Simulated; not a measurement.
Spin polarisation of the 5f2 shell in Pa. Start: [Rn] 5f(up 1, down 1) 6d(up 0.5, down 0.5) 7s2; electrons of 5f are moved from spin down to spin up, other shells keep equal spins. Calculated with a radial shooting solver on a logarithmic mesh with Libxc functionals: scalar-relativistic Kohn-Sham, PBE, spin-polarised, spherical densities, finite nucleus; Fermi nuclear charge, rms radius of each element as measured or else 0.836 A^(1/3) + 0.57 fm.

\begin{tabular}{lrrrr}
moment (Bohr magnetons) & E - E(0) (eV) & e(5f up) (eV) & e(5f down) (eV) & 6d down minus up (eV) \\ \hline
0 & 0.000 & -2.362 & -2.362 & 0.000 \\
0.5 & -0.031 & -2.483 & -2.232 & 0.090 \\
1 & -0.126 & -2.595 & -2.092 & 0.179 \\
1.5 & -0.283 & -2.696 & -1.944 & 0.269 \\
2 & -0.503 & -2.788 & -1.785 & 0.360 \\
\end{tabular}

At moment 2 the spin-polarisation energy is -0.503 eV and the 5f exchange splitting 1.003 eV, that is 0.501 eV per Bohr magneton; E = -I m^2/4 would give I = 0.503 eV.

Timing: 5 timed runs behind this needed 0.35 to 0.48 s of wall time each (median 0.44 s), on one thread (processor not recorded).
